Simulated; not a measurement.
Species: Es. Configuration: [Rn] 5f11 7s2. Calculated with a radial shooting solver on a logarithmic mesh with Libxc functionals: scalar-relativistic Kohn-Sham, MS2 meta-GGA, spin-polarised, spherical densities, finite nucleus; open shells are filled with parallel spins first (spin-orbit coupling, left out, can overturn this in heavy ions); meta-GGA in the generalised Kohn-Sham scheme; Fermi nuclear charge, rms radius 5.85 fm (estimated from 0.836 A^(1/3) + 0.57 fm).

Unscreened Slater integrals over Kohn-Sham orbitals (eV). They are taken over the spin-up orbitals.

integral,value
"F0(7s,7s)",6.3426
"F0(7s,5f)",8.1357
"G3(7s,5f)",0.39880
"F0(7s,6p)",7.9188
"G1(7s,6p)",0.73260
"F0(5f,5f)",21.792
"F2(5f,5f)",10.642
"F4(5f,5f)",6.9028
"F6(5f,5f)",5.0537
"F0(5f,6p)",17.066
"F2(5f,6p)",7.3833
"G2(5f,6p)",4.8484
"G4(5f,6p)",3.5474
"F0(6p,6p)",15.057
"F2(6p,6p)",8.1912

Derived for the open shells (J is the average intra-shell exchange parameter used in DFT+U). 5f: F4/F2 = 0.649, F6/F2 = 0.475, J = (286 F2 + 195 F4 + 250 F6)/6435 = 0.8785 eV.

Run time: the run behind this needed 0.35 s on one thread (processor not recorded).
